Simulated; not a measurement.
`CBOC(C)=O` + `[CH3][Ge]([NH2])([OH])[Cl]` → `C[O][Ge]([CH3])([NH2])[Cl]` + `CBOC=O`  (substitution at a C–C bond)

Isolated molecules relaxed with PBE0-D4/def2-TZVP; ΔE leaves out vibrations. CCSD(T)/CBS is the MP2 limit (def2-TZVPP, def2-QZVPP) plus CCSD(T) − MP2 in def2-TZVPP, frozen cores. DFT in def2-TZVPP. For Ge outer-core shells are correlated without core-valence functions, which leaves a few kJ/mol of doubt a bond. Scalar relativity is left out up to krypton. Each species was taken in one conformer, which may not be the lowest.

```tsv
level	ΔE (eV)
r2SCAN-D4	0.94
ωB97M-V	0.92
MP2/def2-TZVPP	0.92
MP2/CBS(def2)	0.96
```

(1) What does CCSD(T)/CBS give? (Best estimate.)

Largest T1 diagnostic among the species: 0.015.

Answers

(1) Computed: +0.92 eV. The listed levels differ from it by 0.02, 0.00, 0.00, 0.04 eV.

From PBE to PBE0 (25 % exact exchange), in def2-TZVPP and without D4, ΔE moves by +0.03 eV.

CCSD(T)/CBS has its own doubt, a few kJ/mol and more with outer-core shells, so smaller differences from it don't rank the levels.

Wall-clock times of runs on species here: PBE0-D4/def2-TZVP vibrational analysis (2 runs), 1.9 min each. They ran on 2 to 4 threads of Intel Xeon 6975P-C or Intel Xeon Platinum 8488C. Shared hosts; development build.
